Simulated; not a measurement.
The lanthanum ion La2+, configuration [Xe] 5d1 (the NIST ground configuration). Calculated with a radial shooting solver on a logarithmic mesh with Libxc functionals: scalar-relativistic Kohn-Sham, BLYP, spin-polarised, spherical densities, point nucleus; open shells are filled with parallel spins first (spin-orbit coupling, left out, can overturn this in heavy ions).

Unscreened Slater integrals over Kohn-Sham orbitals (cm^-1). They are taken over the spin-up orbitals.

| integral | value |
|---|---|
| F0(5d,5d) | 76114 |
| F2(5d,5d) | 39931 |
| F4(5d,5d) | 26473 |
| F0(5d,5p) | 88011 |
| F2(5d,5p) | 42277 |
| G1(5d,5p) | 48769 |
| G3(5d,5p) | 30194 |
| F0(5d,5s) | 91179 |
| G2(5d,5s) | 30434 |
| F0(5d,4d) | 99228 |
| F2(5d,4d) | 19253 |
| F4(5d,4d) | 7990.6 |
| G0(5d,4d) | 4175.7 |
| G2(5d,4d) | 5001.9 |
| G4(5d,4d) | 4116.9 |
| F0(5p,5p) | 110150 |
| F2(5p,5p) | 59470 |
| F0(5p,5s) | 117470 |
| G1(5p,5s) | 78708 |
| F0(5p,4d) | 137440 |
| F2(5p,4d) | 39611 |
| G1(5p,4d) | 11393 |
| G3(5p,4d) | 11048 |
| F0(5s,5s) | 126950 |
| F0(5s,4d) | 154950 |
| G2(5s,4d) | 17491 |
| F0(4d,4d) | 257530 |
| F2(4d,4d) | 131140 |
| F4(4d,4d) | 87659 |

Derived for the open shells (J is the average intra-shell exchange parameter used in DFT+U). 5d: Racah B = F2/49 - 5 F4/441 = 514.8 cm^-1, C = 35 F4/441 = 2101 cm^-1, C/B = 4.08, F4/F2 = 0.663, J = (F2 + F4)/14 = 4743 cm^-1.

The run behind this needed 0.25 s on one thread (processor not recorded).
